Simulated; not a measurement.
Molecular dynamics of C5H9FO

The input (input.yaml):

```yaml
crystal:
  periodic: [false, false, false]
  atoms:
    - { symbol: C, position_ang: [-0.326154, -0.131778, 1.849094] }
    - { symbol: C, position_ang: [-0.23303, -0.742358, 0.43029] }
    - { symbol: C, position_ang: [1.162413, -0.608023, -0.295344] }
    - { symbol: C, position_ang: [0.49917, 0.209168, -1.47503] }
    - { symbol: F, position_ang: [0.855966, 1.594805, -1.496527] }
    - { symbol: C, position_ang: [-0.928311, 0.138756, -0.734976] }
    - { symbol: O, position_ang: [-1.333043, 1.48602, -0.401618] }
    - { symbol: H, position_ang: [-1.324236, -0.32312, 2.285885] }
    - { symbol: H, position_ang: [0.440583, -0.562109, 2.521257] }
    - { symbol: H, position_ang: [-0.184628, 0.964721, 1.792842] }
    - { symbol: H, position_ang: [-0.600866, -1.789342, 0.429413] }
    - { symbol: H, position_ang: [1.621888, -1.562265, -0.6175] }
    - { symbol: H, position_ang: [1.910064, -0.01419, 0.268628] }
    - { symbol: H, position_ang: [0.591346, -0.225395, -2.504079] }
    - { symbol: H, position_ang: [-1.735981, -0.41817, -1.274215] }
    - { symbol: H, position_ang: [-0.438184, 1.96068, -0.73382] }
magnetization:
  spin_polarized: true
basis:
  gaussian: { orbitals: STO-3G }
hamiltonian:
  xc: pbe
  dispersion: d4
md:
  timestep: 0.5
  n_steps: 316
  ensemble: nve
  temperature: 500.0
  initial_velocities: maxwell_boltzmann
  seed: 51289
  masses: [{ species: H, mass: 3.016 }]
```

Launched with:

```bash
$ dft run input.yaml --threads 2 --pin off --max-ram 3072MiB --backend cpu --events-out ev --progress --plain --runs-dir out
```

It starts from a relaxed structure.

Output, in part (step lines, the closing report, with atoms numbered from 0):

```
md step     0: t =     0.00 fs  T =   500.0 K  F+E_penalty+E_count = -9951.81261494 eV  E_kin = 0.904820 eV  conserved = -9950.90779495 eV  (26 SCF iters)
md step     1: t =     0.50 fs  T =   494.1 K  F+E_penalty+E_count = -9951.80186380 eV  E_kin = 0.894126 eV  conserved = -9950.90773743 eV  (28 SCF iters)
md step     2: t =     1.00 fs  T =   476.8 K  F+E_penalty+E_count = -9951.77032552 eV  E_kin = 0.862810 eV  conserved = -9950.90751516 eV  (28 SCF iters)
md step     3: t =     1.50 fs  T =   450.1 K  F+E_penalty+E_count = -9951.72162191 eV  E_kin = 0.814464 eV  conserved = -9950.90715804 eV  (22 SCF iters)
md step     4: t =     2.00 fs  T =   417.1 K  F+E_penalty+E_count = -9951.66148984 eV  E_kin = 0.754771 eV  conserved = -9950.90671921 eV  (21 SCF iters)
md step     5: t =     2.50 fs  T =   381.7 K  F+E_penalty+E_count = -9951.59693492 eV  E_kin = 0.690668 eV  conserved = -9950.90626728 eV  (22 SCF iters)
md step     6: t =     3.00 fs  T =   347.7 K  F+E_penalty+E_count = -9951.53513751 eV  E_kin = 0.629260 eV  conserved = -9950.90587774 eV  (22 SCF iters)
md step     7: t =     3.50 fs  T =   318.7 K  F+E_penalty+E_count = -9951.48228780 eV  E_kin = 0.576675 eV  conserved = -9950.90561283 eV  (21 SCF iters)
[... lines left out ...]
md step   313: t =   156.50 fs  T =   222.7 K  F+E_penalty+E_count = -9951.30923946 eV  E_kin = 0.403049 eV  conserved = -9950.90619091 eV  (22 SCF iters)
md step   314: t =   157.00 fs  T =   212.3 K  F+E_penalty+E_count = -9951.29009658 eV  E_kin = 0.384144 eV  conserved = -9950.90595270 eV  (22 SCF iters)
md step   315: t =   157.50 fs  T =   205.8 K  F+E_penalty+E_count = -9951.27814999 eV  E_kin = 0.372363 eV  conserved = -9950.90578748 eV  (22 SCF iters)
md step   316: t =   158.00 fs  T =   204.6 K  F+E_penalty+E_count = -9951.27600746 eV  E_kin = 0.370289 eV  conserved = -9950.90571869 eV  (27 SCF iters)
Total energy: -9951.27603416 eV, -365.7026490384 hartree
Atom 0 at    -0.319704     0.057531     1.757497 Å, force    -1.651658    -0.331840     1.156637 eV/Å
Atom 1 at    -0.230341    -0.720565     0.425140 Å, force     1.187190     1.003246     0.166398 eV/Å
Atom 2 at     1.129901    -0.683173    -0.381111 Å, force    -1.548769    -4.179756    -1.458938 eV/Å
Atom 3 at     0.530705     0.204957    -1.491500 Å, force     0.608728     1.260200    -0.777289 eV/Å
Atom 4 at     0.898244     1.572514    -1.288058 Å, force    -0.020257     0.687013    -0.199315 eV/Å
Atom 5 at    -0.901231     0.111908    -0.803507 Å, force    -1.345102    -0.905250     0.522430 eV/Å
Atom 6 at    -1.351621     1.403035    -0.334187 Å, force    -0.698585    -0.005594    -0.526345 eV/Å
Atom 7 at    -0.962807    -0.505642     2.502483 Å, force     0.791737     0.190850    -0.625123 eV/Å
Atom 8 at     0.634945     0.298602     2.261864 Å, force     0.020642     0.131508    -0.351346 eV/Å
Atom 9 at    -0.943703     0.956894     1.522647 Å, force     0.672208     0.304070    -0.166656 eV/Å
Atom 10 at    -0.560262    -1.735278     0.611136 Å, force    -0.499832    -0.981363    -0.319013 eV/Å
Atom 11 at     1.180863    -1.738906    -0.860485 Å, force     0.395078     1.428685     0.694474 eV/Å
Atom 12 at     2.086118    -0.500254     0.063984 Å, force     1.237023     0.810866     0.774313 eV/Å
Atom 13 at     0.733152    -0.070437    -2.594841 Å, force    -0.432180     0.098529     1.063574 eV/Å
Atom 14 at    -1.717095    -0.436652    -1.368402 Å, force     0.434031     0.228908     0.284327 eV/Å
Atom 15 at    -0.479341     1.925383    -0.575509 Å, force     0.849745     0.259925    -0.238129 eV/Å
Dipole moment:     0.271649    -0.165973    -0.229022 e Å
```

The steps, from the saved trajectory:

```json
{"time (fs)": "0", "T (K)": "500", "potential energy less start (eV)": "0.000", "conserved less start (meV/atom)": "0.00"}
{"time (fs)": "5", "T (K)": "277", "potential energy less start (eV)": "0.406", "conserved less start (meV/atom)": "0.13"}
{"time (fs)": "10", "T (K)": "205", "potential energy less start (eV)": "0.535", "conserved less start (meV/atom)": "0.09"}
{"time (fs)": "15", "T (K)": "249", "potential energy less start (eV)": "0.455", "conserved less start (meV/atom)": "0.05"}
{"time (fs)": "20", "T (K)": "196", "potential energy less start (eV)": "0.552", "conserved less start (meV/atom)": "0.13"}
{"time (fs)": "25", "T (K)": "274", "potential energy less start (eV)": "0.410", "conserved less start (meV/atom)": "0.07"}
{"time (fs)": "30", "T (K)": "293", "potential energy less start (eV)": "0.375", "conserved less start (meV/atom)": "0.08"}
{"time (fs)": "35", "T (K)": "254", "potential energy less start (eV)": "0.447", "conserved less start (meV/atom)": "0.11"}
{"time (fs)": "40", "T (K)": "253", "potential energy less start (eV)": "0.449", "conserved less start (meV/atom)": "0.07"}
{"time (fs)": "45", "T (K)": "197", "potential energy less start (eV)": "0.550", "conserved less start (meV/atom)": "0.08"}
{"time (fs)": "50", "T (K)": "187", "potential energy less start (eV)": "0.569", "conserved less start (meV/atom)": "0.11"}
{"time (fs)": "55", "T (K)": "263", "potential energy less start (eV)": "0.429", "conserved less start (meV/atom)": "0.06"}
{"time (fs)": "60", "T (K)": "265", "potential energy less start (eV)": "0.427", "conserved less start (meV/atom)": "0.09"}
{"time (fs)": "65", "T (K)": "282", "potential energy less start (eV)": "0.396", "conserved less start (meV/atom)": "0.10"}
{"time (fs)": "70", "T (K)": "290", "potential energy less start (eV)": "0.380", "conserved less start (meV/atom)": "0.06"}
{"time (fs)": "75", "T (K)": "212", "potential energy less start (eV)": "0.523", "conserved less start (meV/atom)": "0.11"}
{"time (fs)": "80", "T (K)": "263", "potential energy less start (eV)": "0.430", "conserved less start (meV/atom)": "0.09"}
{"time (fs)": "85", "T (K)": "286", "potential energy less start (eV)": "0.388", "conserved less start (meV/atom)": "0.06"}
{"time (fs)": "90", "T (K)": "219", "potential energy less start (eV)": "0.510", "conserved less start (meV/atom)": "0.11"}
{"time (fs)": "95", "T (K)": "234", "potential energy less start (eV)": "0.482", "conserved less start (meV/atom)": "0.09"}
{"time (fs)": "100", "T (K)": "255", "potential energy less start (eV)": "0.445", "conserved less start (meV/atom)": "0.07"}
{"time (fs)": "105", "T (K)": "262", "potential energy less start (eV)": "0.432", "conserved less start (meV/atom)": "0.09"}
{"time (fs)": "110", "T (K)": "239", "potential energy less start (eV)": "0.473", "conserved less start (meV/atom)": "0.10"}
{"time (fs)": "115", "T (K)": "295", "potential energy less start (eV)": "0.371", "conserved less start (meV/atom)": "0.06"}
{"time (fs)": "120", "T (K)": "268", "potential energy less start (eV)": "0.421", "conserved less start (meV/atom)": "0.10"}
{"time (fs)": "125", "T (K)": "225", "potential energy less start (eV)": "0.499", "conserved less start (meV/atom)": "0.10"}
{"time (fs)": "130", "T (K)": "267", "potential energy less start (eV)": "0.423", "conserved less start (meV/atom)": "0.05"}
{"time (fs)": "135", "T (K)": "187", "potential energy less start (eV)": "0.568", "conserved less start (meV/atom)": "0.13"}
{"time (fs)": "140", "T (K)": "216", "potential energy less start (eV)": "0.516", "conserved less start (meV/atom)": "0.08"}
{"time (fs)": "145", "T (K)": "261", "potential energy less start (eV)": "0.433", "conserved less start (meV/atom)": "0.07"}
{"time (fs)": "150", "T (K)": "216", "potential energy less start (eV)": "0.515", "conserved less start (meV/atom)": "0.12"}
{"time (fs)": "155", "T (K)": "256", "potential energy less start (eV)": "0.442", "conserved less start (meV/atom)": "0.05"}
```

All steps were run. The conserved energy stayed within 0.15 meV per atom of its start (net change 0.13 meV per atom), so the integration is sound. Over the second half the temperature averaged 0.49 of the 500 K drawn at the start: a run that starts near a minimum puts about half its kinetic energy into the potential. A run of 0.16 ps of so small a system gives no equilibrium averages. Limits of this set-up: minimal basis.

The same pairs are bonded in the first frame and the last. Pairs count as bonded within 1.25 times the sum of covalent radii (0.12 Å more for H–H).

Last frame:

```xyz
16
Properties=species:S:1:pos:R:3
C -0.320 0.058 1.758
C -0.230 -0.721 0.425
C 1.130 -0.683 -0.381
C 0.531 0.205 -1.492
F 0.898 1.573 -1.288
C -0.901 0.112 -0.803
O -1.352 1.403 -0.334
H -0.963 -0.506 2.502
H 0.635 0.299 2.262
H -0.944 0.957 1.523
H -0.560 -1.735 0.611
H 1.181 -1.739 -0.861
H 2.086 -0.500 0.064
H 0.733 -0.070 -2.595
H -1.717 -0.437 -1.368
H -0.479 1.925 -0.576
```

Run time: 25 min on 2 threads of Arm Neoverse N1, on a shared host, peak memory 0.13 GiB.
